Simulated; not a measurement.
Reactions of C$_{2}$H$_{6}$AlNOSi (`O=[CH][Al]1[NH][CH]1[SiH3]`).

Gas-phase electronic energies from the program, PBE0-D4/def2-TZVP geometries. CCSD(T)/CBS is the MP2 limit (def2-TZVPP, def2-QZVPP) plus CCSD(T) − MP2 in def2-TZVPP, frozen cores. This one scheme is used for every species, atoms too. DFT in def2-TZVPP. No spin–orbit coupling; open shells (•) take unrestricted orbitals. Spin–orbit coupling would lower the free atoms: a little for Al, C, O, Si. Each species was taken in one conformer, which may not be the lowest.

```tsv
reaction	PBE-D4 (eV)	ωB97X-V (eV)	MP2/CBS(def2) (eV)
`O=[CH][Al]1[NH][CH]1[SiH3]` + `COCO` → `COCOC=O` + `[SiH3][CH]1[NH][AlH]1`	-0.62	-0.72	-0.62
`O=[CH][Al]1[NH][CH]1[SiH3]` → `OC1=NC[SiH]1[AlH2]`	-0.54	-0.52	-0.35
`O=[CH][Al]1[NH][CH]1[SiH3]` + `CNC=N` → `CN(C=N)C=O` + `[SiH3][CH]1[NH][AlH]1`	-0.80	-0.86	-0.84
`O=[CH][Al]1[NH][CH]1[SiH3]` → Al• + 2 C• + 6 H• + N• + O• + Si•	44.76	43.81	44.49
`O=[CH][Al]1[NH][CH]1[SiH3]` → `OC1=[C]([AlH2])[SiH2]N1`	-1.57	-1.69	-1.74
`O=[CH][Al]1[NH][CH]1[SiH3]` + H₂ → `[SiH3][CH]1[NH][AlH]1` + `C=O`	-0.34	-0.51	-0.44
```

**Question.** Give the CCSD(T)/CBS values in the same order. (Best estimate.)

**Answer.** The calculation gave: -0.59, -0.42, -0.78, 43.56, -1.62, -0.47 eV.

Largest T1 diagnostic: 0.018, for Al•.

Wall times of runs on species here: CCSD(T)/def2-TZVPP single point (10 runs), 0.1 s to 5.4 min each. They ran on 2 to 4 threads of various AMD EPYC, Arm Neoverse and Intel Xeon processors (where recorded), plus one NVIDIA H100 GPU for one of the runs. Some shared hosts and GPUs; development build.
